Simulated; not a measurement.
Sn, configuration [Kr] 4d10 5s2 5p2.

Calculated with a radial shooting solver on a logarithmic mesh with Libxc functionals: scalar-relativistic Kohn-Sham, B86b exchange with PBE correlation, spin-unpolarised, spherical densities, point nucleus.

Energy parts (Ry):
total: -12355.82396
kinetic: 12900.72216
electron-nucleus: -29877.24805
Hartree: 4951.66059
exchange-correlation: -330.95867

Orbitals (lengths in bohr, moments of r in powers of bohr):
| orbital | occ. | eigenvalue (Ry) | <r> |
|---|---|---|---|
| 1s | 2 | -2132.767 | 0.02905 |
| 2s | 2 | -321.9678 | 0.1255 |
| 2p | 6 | -289.0211 | 0.1096 |
| 3s | 2 | -62.13486 | 0.3393 |
| 3p | 6 | -51.36887 | 0.3377 |
| 3d | 10 | -34.79917 | 0.3146 |
| 4s | 2 | -9.84637 | 0.8185 |
| 4p | 6 | -6.59476 | 0.8858 |
| 4d | 10 | -1.90004 | 1.099 |
| 5s | 2 | -0.77679 | 2.396 |
| 5p | 2 | -0.27275 | 3.245 |

The highest occupied level is 5p at -3.711 eV. The density falls to 0.001 e/bohr^3 at r = 4.73 bohr.

The run behind this needed 0.12 s on one thread (processor not recorded).
